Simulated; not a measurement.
Problem. The copernicium anion Cn0.25-, configuration [Rn] 5f14 6d9.25 7s2 7p1 (fractional occupations, a model configuration). All-electron calculation, scalar-relativistic Kohn-Sham, PBEsol, spin-unpolarised, spherical densities, finite nucleus; Fermi nuclear charge, rms radius 6.07 fm (estimated from 0.836 A^(1/3) + 0.57 fm). Program: a radial shooting solver on a logarithmic mesh with Libxc functionals. Some entries of the table are withheld. Estimate them.

orbital,occ.,eigenvalue (hartree),<1/r> (bohr^-1),<r^2> (bohr^2)
1s,2,-7059.147,187.0,0.0001407
2s,2,-1436.868,44.16,0.002045
2p,6,-1079.930,31.37,0.002131
3s,2,-384.8821,15.73,0.01332
3p,6,-289.6623,12.28,0.01601
3d,10,(1),11.04,0.01369
4s,2,-109.7240,6.874,0.05951
4p,6,-78.91503,5.580,0.07546
4d,10,-56.89200,4.989,0.08143
4f,14,-36.43709,4.629,0.07362
5s,2,-28.33331,3.257,0.2295
5p,6,-18.07559,2.659,0.3087
5d,10,-10.06503,2.269,(2)
6s,2,-5.06783,1.478,0.9562
5f,14,-2.74522,1.829,0.5850
6p,6,-2.32356,1.132,1.515
7s,2,-0.36979,0.5335,6.481
6d,9.25,-0.35204,0.7608,3.399
7p,1,-0.02958,0.2810,25.96

Solution. 
(1) 3d eigenvalue (hartree): -231.7592
(2) 5d <r^2> (bohr^2): 0.3969

Timing: the calculation behind this took 0.2 s of wall time on one thread (processor not recorded).
